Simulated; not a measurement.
Geometry optimisation, RKS BHLYP-D4/def2-SVPD.

The input (input.yaml):

```yaml
crystal:
  periodic: [false, false, false]
  atoms:
    - { symbol: Al, position_ang: [-0.02003, 0.23446, 0.002788] }
    - { symbol: F, position_ang: [0.059513, 0.273986, 1.678408] }
    - { symbol: F, position_ang: [1.433738, 0.460981, -0.767893] }
    - { symbol: C, position_ang: [-1.677802, 0.069477, -0.954622] }
    - { symbol: H, position_ang: [-2.249146, -0.774628, -0.556644] }
    - { symbol: H, position_ang: [-2.319289, 0.953798, -0.876826] }
    - { symbol: H, position_ang: [-1.498598, -0.096089, -2.019683] }
    - { symbol: H, position_ang: [0.035063, -2.368577, 0.918509] }
    - { symbol: H, position_ang: [0.049251, -1.836909, 1.396464] }
basis:
  gaussian: { orbitals: def2-SVPD }
hamiltonian:
  xc: { name: BHLYP }
  dispersion: d4
relax:
  f_tol: 0.03
  max_steps: 50
output:
  orbitals: {}
```

Launched with:

```bash
$ dft run input.yaml --threads 4 --pin off --max-ram 5120MiB --backend cpu --events-out ev --progress --plain --runs-dir out
```

Q: Where does it end, and by what steps?

A: The run converged. The force dipped under the threshold on the way, but the program's further checks kept it going. After 19 steps the energy has fallen by 0.145 eV; H8 moved furthest, 0.68 Å.

```tsv
step	energy less start (eV)	largest force component (eV/Å)	accepted
0	0.0000	1.258	yes
1	-0.0794	0.497	yes
2	-0.0849	0.985	yes
3	-0.1222	0.529	yes
4	-0.1159	0.605	no
5	-0.1335	0.447	yes
6	-0.1100	0.639	no
7	-0.1400	0.040	yes
8	-0.1412	0.020	yes
9	-0.1415	0.181	yes
10	-0.1424	0.092	yes
11	-0.1429	0.055	yes
12	-0.1419	0.208	no
13	-0.1414	0.172	no
14	-0.1433	0.026	yes
15	-0.1431	0.164	no
16	-0.1439	0.018	yes
17	-0.1442	0.066	yes
18	-0.1443	0.043	yes
19	-0.1446	0.008	yes
```

```xyz
9
Properties=species:S:1:pos:R:3
Al -0.098 0.166 0.177
F -0.146 0.511 1.803
F 1.411 0.188 -0.522
C -1.701 0.024 -0.875
H -2.502 -0.468 -0.316
H -2.071 1.013 -1.162
H -1.530 -0.538 -1.797
H 0.370 -2.064 0.415
H 0.081 -1.914 1.098
```

Whether the end is a true minimum wasn't checked by a vibrational analysis.

The run took 51 s on 4 threads of Intel(R) Xeon(R) Platinum 8259CL CPU @ 2.50GHz (Skylake/Cascade Lake), on a shared host, peak memory 0.31 GiB.
